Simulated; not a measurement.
**Ligand exchange: C3H7I + InH2(NH2) → C3H9N + InH2I**

Species: C3H7I (2-iodopropane) `CC(C)I`, singlet; InH2(NH2), singlet; C3H9N (isopropylamine) `CC(C)N`, singlet; InH2I `[InH2][I]`, singlet. The partners trade I for NH2: C–I and In–NH2 bonds give way to C–NH2 and In–I.

Shapes, held fixed at every level: PBE0-D4/def2-TZVP. Flexible molecules stand in one conformer, not always the lowest. Programs: an electronic-structure code. The zero-point and thermal change to 298 K, harmonic and unscaled (PBE0-D4/def2-TZVP), is +6.6 kJ/mol.

```tsv
level	kind	ΔH(298 K) (kJ/mol)	less CCSD(T)/def2-TZVPP
SPW92/def2-TZVPP	LDA	-99.8	-5.2
PBE-D4/def2-TZVPP	GGA	-96.0	-1.4
r2SCAN-D4/def2-TZVPP	meta-GGA	-102.7	-8.1
B3LYP-D4/def2-TZVPP	global hybrid	-100.0	-5.4
BHLYP-D4/def2-TZVPP	global hybrid	-114.3	-19.7
PBE0-D4/def2-TZVPP	global hybrid	-108.5	-13.9
CCSD(T)/def2-SVP	coupled cluster or CI	-124.2	-29.6
CCSD(T)/def2-TZVPP	coupled cluster or CI	-94.6	0.0
```

The highest level, CCSD(T)/def2-TZVPP, gives ΔH(298 K) = -94.6 kJ/mol; the levels span -124.2 to -94.6. The column of differences is taken from that level and isn't an error. No measured value is set beside it here. For atoms past krypton def2 sets carry core potentials with scalar relativity. Correlated rows may include outer-core shells of I, In, which these sets cover unevenly.

Timing: 36 timed runs behind this (inputs of 4 to 13 atoms) took 0.7 s to 2.6 min of wall time each (median 2.2 s), on 2 to 4 threads of Arm Neoverse V2 (where recorded). Some hosts were shared with other jobs. The program was a development build.
